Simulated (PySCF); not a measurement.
**Distorted geometries of [Ra(CO)2]2+**

[Ra(CO)2]2+ (singlet). PySCF 2.14.0, RKS TPSS, Ra CRENBL with ECP78, C def2-SVP, O def2-SVP; non-relativistic Hamiltonian with scalar-relativistic core potentials where named; density fitting; no spin-orbit coupling. Relaxed geometry:

```xyz
5

Ra    0.0000    0.0000    0.0000
C     0.0000    0.0000    3.1720
O     0.0000    0.0000    4.3011
C     0.0000    0.0000   -3.1720
O     0.0000    0.0000   -4.3011
```

**Question.** Order these distorted geometries by energy above the relaxed one, lowest first.
A.
```xyz
5

Ra    0.0377    0.0021    0.0310
C     0.0194   -0.1605    3.2768
O     0.0219    0.1582    4.3275
C    -0.0838   -0.0658   -3.3642
O     0.0048    0.0661   -4.2710
```
B.
```xyz
5

Ra   -0.1574    0.1424   -0.0409
C     0.2385    0.0210    3.1582
O    -0.1364    0.0083    4.3571
C    -0.0641   -0.0946   -3.3281
O     0.1193   -0.0771   -4.1464
```
C.
```xyz
5

Ra    0.0053    0.0191   -0.0068
C     0.0022   -0.0156    3.1711
O     0.0020   -0.0404    4.3060
C    -0.0121    0.0177   -3.1650
O     0.0026    0.0193   -4.3053
```

**Answer.** C (0.01 eV), A (4.88 eV), B (12.31 eV).

**Question.** Which forces (eV/Å) act in the one that lies 12.31 eV up?

**Answer.** 
```
Ra     0.02   -0.05   -0.30
C     -3.34   -0.09    9.81
O      3.27    0.10   -9.83
C    -24.22   -2.19  109.59
O     24.27    2.24 -109.27
```
Forces carry noise of the integration grid, about 0.01 to 0.03 eV/Å.

No frequency check is given that shows the relaxed geometry to be a minimum.

Timing: 4 timed runs behind this (inputs of 5 atoms) took 3.5 to 18 s of wall time each, on 2 threads of Arm Neoverse V1. The hosts were shared, so the times are rough.
